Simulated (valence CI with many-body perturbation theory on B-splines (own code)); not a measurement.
**E1 line list for Th⁵⁸⁺**

Level of theory: valence CI with perturbative core correlation (CI+MBPT): four valence electrons over a frozen Dirac-Fock core [Ar] 3d10, a basis of 11 s, 11 p, 9 d, 7 f, 5 g, 2 h, 1 i functions for each j, with the one-electron correlation potential Σ1 (screened to all orders), the two-electron term Σ2, the three-electron term Σ3, Breit, model QED; selected single and double excitations, second order for the rest (own B-spline code, finite nucleus).

The last digits are not significant, and no measured levels were compared; by estimate large intervals hold to a few tenths of a per cent, small ones and those within an open d or f shell to about a per cent.

Lines 201 to 250 of 253 in falling wavelength, among levels below 1006.92 eV, chosen from the strongest by gf and those to the six lowest levels. Wavelengths and rates use the calculated energies. Electric multipoles are in the length gauge, E1 and E2 with the static RPA response of the core. Weak lines are less certain than strong ones. Lines between different terms over intervals too small for the method are left out, as are lines whose strength nearly cancels. The highest levels of a list are the least certain.

Levels are named by their leading jj configuration (3d3/2^4 stands for four electrons in 3d with j = 3/2), which in mixed levels can hold well under half, so a name can repeat and another be missing. Letters in brackets count levels of one name in rising energy.

```
λ vac (nm)                           Upper                   Lower   A (s⁻¹)  S (a.u.) with core polarisation  S without
     2.460  (4s 4p1/2 4p3/2 4d3/2) J=1 [c]  (4s 4p1/2^2 4p3/2) J=2  1.58e+12                         3.49e-02   3.68e-02
     2.460  (4s 4p1/2 4p3/2 4d5/2) J=1 [c]  (4s^2 4p1/2 4d3/2) J=2  3.80e+09                         8.36e-05   8.75e-05
     2.456  (4s 4p1/2 4p3/2 4d3/2) J=3 [c]  (4s 4p1/2^2 4p3/2) J=2  7.76e+11                         3.97e-02   4.18e-02
     2.455          (4s^2 4p3/2 4d3/2) J=1  (4s^2 4p1/2 4p3/2) J=1  4.51e+12                         9.88e-02   1.04e-01
     2.455          (4s^2 4p3/2 4d3/2) J=0  (4s^2 4p1/2 4p3/2) J=1  4.93e+12                         3.60e-02   3.79e-02
     2.453  (4s 4p1/2 4p3/2 4d3/2) J=2 [d]  (4s 4p1/2^2 4p3/2) J=1  4.10e+12                         1.49e-01   1.57e-01
     2.452  (4s 4p1/2 4p3/2 4d3/2) J=0 [b]  (4s 4p1/2^2 4p3/2) J=1  4.88e+12                         3.55e-02   3.74e-02
     2.451  (4s 4p1/2 4p3/2 4d5/2) J=2 [c]  (4s^2 4p1/2 4d3/2) J=2  7.27e+09                         2.64e-04   2.79e-04
     2.449          (4s^2 4p1/2 4d3/2) J=1      (4s^2 4p1/2^2) J=0  6.91e+12                         1.50e-01   1.58e-01
     2.443  (4s 4p1/2 4p3/2 4d5/2) J=3 [d]  (4s^2 4p1/2 4d3/2) J=2  2.43e+09                         1.23e-04   1.29e-04
     2.431  (4s 4p1/2 4p3/2 4d5/2) J=2 [d]  (4s^2 4p1/2 4d3/2) J=2  1.74e+10                         6.17e-04   6.49e-04
     2.408              (4s^2 4d3/2^2) J=2  (4s^2 4p1/2 4d3/2) J=2  4.59e+12                         1.58e-01   1.66e-01
     2.383  (4s 4p1/2 4p3/2 4d3/2) J=1 [d]  (4s 4p1/2^2 4p3/2) J=2  1.96e+10                         3.92e-04   4.12e-04
     2.380  (4s 4p1/2 4p3/2 4d5/2) J=2 [a]  (4s 4p1/2^2 4p3/2) J=1  8.76e+08                         2.91e-05   3.06e-05
     2.363  (4s 4p1/2 4p3/2 4d3/2) J=2 [d]  (4s 4p1/2^2 4p3/2) J=2  1.48e+11                         4.81e-03   5.06e-03
     2.318  (4s 4p1/2 4p3/2 4d5/2) J=1 [a]  (4s 4p1/2^2 4p3/2) J=1  3.65e+11                         6.73e-03   7.09e-03
     2.305  (4s 4p1/2 4p3/2 4d5/2) J=2 [b]  (4s 4p1/2^2 4p3/2) J=1  1.08e+11                         3.27e-03   3.44e-03
     2.295  (4s 4p1/2 4p3/2 4d5/2) J=2 [a]  (4s 4p1/2^2 4p3/2) J=2  3.56e+10                         1.06e-03   1.12e-03
     2.266  (4s 4p1/2 4p3/2 4d5/2) J=1 [b]  (4s 4p1/2^2 4p3/2) J=1  4.32e+10                         7.44e-04   7.84e-04
     2.266          (4s^2 4p3/2 4d5/2) J=2  (4s^2 4p1/2 4p3/2) J=2  3.41e+09                         9.79e-05   1.03e-04
     2.265  (4s 4p1/2 4p3/2 4d5/2) J=3 [a]  (4s 4p1/2^2 4p3/2) J=2  1.51e+11                         6.05e-03   6.37e-03
     2.243          (4s^2 4p3/2 4d5/2) J=2  (4s^2 4p1/2 4p3/2) J=1  5.34e+09                         1.49e-04   1.57e-04
     2.241  (4s 4p1/2 4p3/2 4d5/2) J=3 [b]  (4s 4p1/2^2 4p3/2) J=2  1.11e+11                         4.31e-03   4.54e-03
     2.238  (4s 4p1/2 4p3/2 4d5/2) J=1 [a]  (4s 4p1/2^2 4p3/2) J=2  4.63e+09                         7.68e-05   8.13e-05
     2.234  (4s 4p1/2 4p3/2 4d5/2) J=1 [c]  (4s 4p1/2^2 4p3/2) J=1  3.50e+09                         5.79e-05   6.11e-05
     2.231      (4s 4p1/2 4p3/2 4d5/2) J=0  (4s 4p1/2^2 4p3/2) J=1  4.76e+11                         2.61e-03   2.75e-03
     2.228  (4s 4p1/2 4p3/2 4d5/2) J=2 [c]  (4s 4p1/2^2 4p3/2) J=1  2.04e+08                         5.57e-06   5.89e-06
     2.225  (4s 4p1/2 4p3/2 4d5/2) J=2 [b]  (4s 4p1/2^2 4p3/2) J=2  7.01e+10                         1.91e-03   2.01e-03
     2.211  (4s 4p1/2 4p3/2 4d5/2) J=2 [d]  (4s 4p1/2^2 4p3/2) J=1  3.15e+10                         8.39e-04   8.82e-04
     2.203  (4s 4p1/2 4p3/2 4d5/2) J=3 [c]  (4s 4p1/2^2 4p3/2) J=2  4.97e+10                         1.84e-03   1.93e-03
     2.202          (4s^2 4p3/2 4d5/2) J=3  (4s^2 4p1/2 4p3/2) J=2  1.89e+10                         6.95e-04   7.32e-04
     2.192              (4s^2 4d3/2^2) J=2  (4s 4p1/2^2 4p3/2) J=1  6.81e+09                         1.77e-04   1.86e-04
     2.190  (4s 4p1/2 4p3/2 4d5/2) J=1 [b]  (4s 4p1/2^2 4p3/2) J=2  4.17e+10                         6.49e-04   6.82e-04
     2.184          (4s^2 4p3/2 4d5/2) J=1  (4s^2 4p1/2 4p3/2) J=2  2.60e+10                         4.01e-04   4.20e-04
     2.163          (4s^2 4p3/2 4d5/2) J=1  (4s^2 4p1/2 4p3/2) J=1  1.01e+10                         1.52e-04   1.60e-04
     2.160  (4s 4p1/2 4p3/2 4d5/2) J=1 [c]  (4s 4p1/2^2 4p3/2) J=2  2.02e+09                         3.02e-05   3.13e-05
     2.154  (4s 4p1/2 4p3/2 4d5/2) J=2 [c]  (4s 4p1/2^2 4p3/2) J=2  6.30e+09                         1.55e-04   1.63e-04
     2.147  (4s 4p1/2 4p3/2 4d5/2) J=3 [d]  (4s 4p1/2^2 4p3/2) J=2  3.28e+10                         1.12e-03   1.18e-03
     2.138  (4s 4p1/2 4p3/2 4d5/2) J=2 [d]  (4s 4p1/2^2 4p3/2) J=2  9.76e+10                         2.35e-03   2.48e-03
     2.120              (4s^2 4d3/2^2) J=2  (4s 4p1/2^2 4p3/2) J=2  3.73e+08                         8.78e-06   9.20e-06
     1.920          (4s 4p1/2^2 4f5/2) J=2  (4s^2 4p1/2 4p3/2) J=2  1.56e+09                         2.73e-05   2.86e-05
     1.916          (4s 4p1/2^2 4f5/2) J=3  (4s^2 4p1/2 4p3/2) J=2  3.22e+08                         7.82e-06   8.21e-06
     1.904          (4s 4p1/2^2 4f5/2) J=2  (4s^2 4p1/2 4p3/2) J=1  4.39e+08                         7.48e-06   7.84e-06
     1.852          (4s 4p1/2^2 4f7/2) J=3  (4s^2 4p1/2 4p3/2) J=2  4.82e+08                         1.06e-05   1.11e-05
     1.781                (4s 4p3/2^3) J=2  (4s^2 4p1/2 4p3/2) J=2  2.83e+09                         3.94e-05   4.12e-05
     1.767                (4s 4p3/2^3) J=2  (4s^2 4p1/2 4p3/2) J=1  2.31e+09                         3.15e-05   3.29e-05
     1.757      (4s 4p1/2 4p3/2^2) J=1 [a]      (4s^2 4p1/2^2) J=0  4.35e+09                         3.49e-05   3.65e-05
     1.748      (4s 4p1/2 4p3/2^2) J=1 [b]      (4s^2 4p1/2^2) J=0  1.68e+09                         1.33e-05   1.38e-05
     1.730                (4s 4p3/2^3) J=1  (4s^2 4p1/2 4p3/2) J=2  2.92e+09                         2.24e-05   2.34e-05
     1.717                (4s 4p3/2^3) J=1  (4s^2 4p1/2 4p3/2) J=1  4.98e+08                         3.73e-06   3.87e-06
```

Cost: the run behind this took 3.4 min (wall time) on one thread of Arm Neoverse V1. The host was shared with other jobs.
